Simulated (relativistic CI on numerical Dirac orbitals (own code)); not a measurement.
Slater and spin-orbit integrals, Rf³⁶⁺

These numbers are calculated, not measured: Dirac-Coulomb-Breit CI, KLI orbitals optimised for each configuration, model QED, unscaled Slater integrals (own radial code, finite nucleus).

Slater integrals F^k, G^k are unscaled and averaged over j, outside the closed core [Kr] 4d10 4f14; ζ comes from projecting the Hamiltonian with its Breit term on Σ l·s of the shell.

- 5s2 5p5 5d: ζ(5p) = 833290, F^2(5p,5d) = 182220, G^1(5p,5d) = 224980, G^3(5p,5d) = 144150, ζ(5d) = 85881 cm⁻¹; <r>(5p) = 0.5409, <r^2>(5p) = 0.328, <r>(5d) = 0.5843, <r^2>(5d) = 0.384 (bohr units).
- 5s2 5p5 5f: ζ(5p) = 834440, F^2(5p,5f) = 173210, G^2(5p,5f) = 160820, G^4(5p,5f) = 112920, ζ(5f) = 15528 cm⁻¹; <r>(5p) = 0.5409, <r^2>(5p) = 0.3281, <r>(5f) = 0.614, <r^2>(5f) = 0.4276 (bohr units).
- 5s 5p6 5d: G^2(5s,5d) = 166300, ζ(5d) = 85802 cm⁻¹; <r>(5s) = 0.4954, <r^2>(5s) = 0.2739, <r>(5d) = 0.5841, <r^2>(5d) = 0.3838 (bohr units).

Averages of the first 10 configurations, taken without configuration mixing, which lowers the lowest level and can move excited configurations by several eV; other configurations of the list can lie among them:

```tsv
Configuration	Parity	States	Average energy above the lowest level (eV)
5s2 5p6	even	1	0.1
5s2 5p5 5d	odd	60	209.6
5s2 5p5 5f	even	84	404.7
5s 5p6 5d	even	20	416.1
5s2 5p5 5g	odd	108	577.9
5s 5p6 5f	odd	28	611.7
5s2 5p5 6s	odd	12	457.6
5s 5p6 5g	even	36	784.9
5p6 5d2	even	45	836.2
5p5 5d3	odd	720	1043.8
```

Cost: the run behind this took 2.1 s of wall time on one thread of Arm Neoverse N1. The host was shared, so the time is rough.
